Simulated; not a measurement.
Neutral bohrium, 107 electrons, occupied as [Rn] 5f14 6d5 7s2. Method: Dirac Kohn-Sham, PBE, spin-unpolarised, spherical densities, finite nucleus; open shells are shared between the two j in proportion to 2j + 1; Fermi nuclear charge, rms radius 5.97 fm (estimated from 0.836 A^(1/3) + 0.57 fm); computed with a radial shooting solver on a logarithmic mesh with Libxc functionals.

Unscreened Slater integrals over Kohn-Sham orbitals (hartree). Large and small components are both included.

integral            value
F0(6d5/2,6d5/2)   0.39541
F2(6d5/2,6d5/2)   0.20124
F4(6d5/2,6d5/2)   0.13130
F0(6d5/2,6d3/2)   0.41365
F2(6d5/2,6d3/2)   0.21075
G2(6d5/2,6d3/2)   0.20966
G4(6d5/2,6d3/2)   0.13731
F0(6d5/2,7s1/2)   0.34231
G2(6d5/2,7s1/2)   0.13762
F0(6d5/2,5f7/2)   0.51260
F2(6d5/2,5f7/2)   0.13654
F4(6d5/2,5f7/2)  0.065689
G1(6d5/2,5f7/2)  0.051228
G3(6d5/2,5f7/2)  0.043005
G5(6d5/2,5f7/2)  0.033764
F0(6d3/2,6d3/2)   0.43458
F2(6d3/2,6d3/2)   0.22376
F0(6d3/2,7s1/2)   0.35281
G2(6d3/2,7s1/2)   0.12603
F0(6d3/2,5f7/2)   0.55503
F2(6d3/2,5f7/2)   0.16166
G3(6d3/2,5f7/2)  0.055654
G5(6d3/2,5f7/2)  0.043329
F0(7s1/2,7s1/2)   0.31275
F0(7s1/2,5f7/2)   0.40168
G3(7s1/2,5f7/2)  0.016573
F0(5f7/2,5f7/2)    1.0733
F2(5f7/2,5f7/2)   0.54115
F4(5f7/2,5f7/2)   0.35785
F6(5f7/2,5f7/2)   0.26468

Cost: the run behind this took 0.28 s of wall time on one thread (processor not recorded).
